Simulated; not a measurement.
Z-matrix (Å, degrees):
```
Si
O 1 1.6554
O 1 1.6558 2 110.43
Si 2 1.6598 1 150.17 3 -54.55
O 4 1.6596 2 109.76 1 56.26
Si 3 1.6600 1 149.84 2 53.89
O 6 1.6595 3 109.80 1 -55.61
Si 7 1.6606 6 147.66 3 60.01
O 8 1.6607 7 109.75 6 58.49
Si 9 1.6602 8 148.43 7 -60.41
O 10 1.6608 9 109.86 8 -60.24
Si 11 1.6602 10 147.45 9 58.79
O 12 1.6609 11 109.84 10 -60.63
O 10 1.6609 9 109.86 8 60.50
Si 14 1.6602 10 147.44 9 -58.66
O 15 1.6609 14 109.84 10 60.48
O 15 1.6611 14 109.75 10 -60.38
Si 17 1.6591 15 149.80 14 57.01
O 18 1.6591 17 109.98 15 -55.14
O 1 1.6626 2 109.86 4 66.72
H 4 1.4792 5 109.33 8 -179.41
H 6 1.4792 7 109.33 8 180.00
H 8 1.4795 7 109.16 6 178.13
H 10 1.4797 9 109.21 8 -179.88
H 12 1.4797 11 109.17 10 179.81
H 15 1.4797 14 109.17 10 -179.96
H 18 1.4800 19 109.33 12 175.32
C 1 1.8709 2 109.92 4 -175.95
H 28 1.1084 1 108.29 2 -63.08
H 28 1.1084 29 107.24 1 116.48
C 28 1.5127 29 108.34 30 116.71
F 31 1.3552 28 111.76 29 60.91
F 31 1.3558 32 107.33 28 -122.81
F 31 1.3564 32 107.14 33 -114.78
```
Charge 0, multiplicity 1.

### Question
Estimate the HOMO, LUMO, dipole moment, HOMO–LUMO gap and total energy that PBE0-D3(BJ)/def2-SVP // PBE-D3(BJ)/def2-SVP returns for this input.

### Answer

```json
{
 "HOMO": "-9.01 eV",
 "LUMO": "0.40 eV",
 "dipole_moment": "1.94 D",
 "HOMO–LUMO gap": "9.41 eV",
 "total_energy": "-3597.0941 Ha"
}
```
